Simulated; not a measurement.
Values are calculated unless marked as measured or tabulated.
K+, configuration [Ne] 3s1.5 3p6 4s0.5 (fractional occupations, a model configuration). Level of theory: scalar-relativistic Kohn-Sham, r2SCAN, spin-polarised, spherical densities, finite nucleus; open shells are filled with parallel spins first; meta-GGA in the generalised Kohn-Sham scheme; Fermi nuclear charge, rms radius 3.4349 fm (a radial shooting solver on a logarithmic mesh with Libxc functionals).

Radial electron density D(r) = 4 pi r^2 rho(r):

```
   r/bohr * D(r) (the largest magnitude, 22.8, reaches the edge; | marks zero)
 0.002644 |*
 0.003029 |*
  0.00347 | *
 0.003976 | *
 0.004519 | *
 0.005177 |  *
 0.005931 |   *
 0.006795 |    *
 0.007785 |     *
  0.00892 |       *
  0.01022 |         *
  0.01171 |           *
  0.01331 |              *
  0.01524 |                 *
  0.01747 |                     *
  0.02001 |                         *
  0.02293 |                              *
  0.02627 |                                   *
  0.03009 |                                        *
  0.03448 |                                            *
  0.03918 |                                                *
  0.04489 |                                                   *
  0.05143 |                                                    *
  0.05892 |                                                    *
  0.06751 |                                                   *
  0.07734 |                                                *
  0.08861 |                                            *
   0.1015 |                                         *
   0.1154 |                                      *
   0.1322 |                                     *
   0.1514 |                                       *
   0.1735 |                                          *
   0.1988 |                                               *
   0.2278 |                                                   *
   0.2609 |                                                      *
   0.2989 |                                                     *
   0.3398 |                                                 *
   0.3893 |                                         *
    0.446 |                               *
   0.5109 |                      *
   0.5854 |               *
   0.6707 |            *
   0.7684 |           *
   0.8803 |             *
        1 |              *
    1.146 |               *
    1.313 |             *
    1.505 |           *
    1.724 |       *
    1.975 |    *
    2.263 |  *
    2.592 | *
    2.946 |*
    3.375 |*
    3.867 *
     4.43 *
    5.076 *
    5.815 *
    6.662 *
    7.633 *
    8.675 *
    9.939 *
    11.39 *
```

D(r) has 3 maxima, at r = 0.0557, 0.272, 1.10 bohr, and minima at 0.131, 0.727 bohr, inside which lie 2.16, 10.36 electrons.

Run time: the run behind this needed 0.16 s of wall time on one thread (processor not recorded).
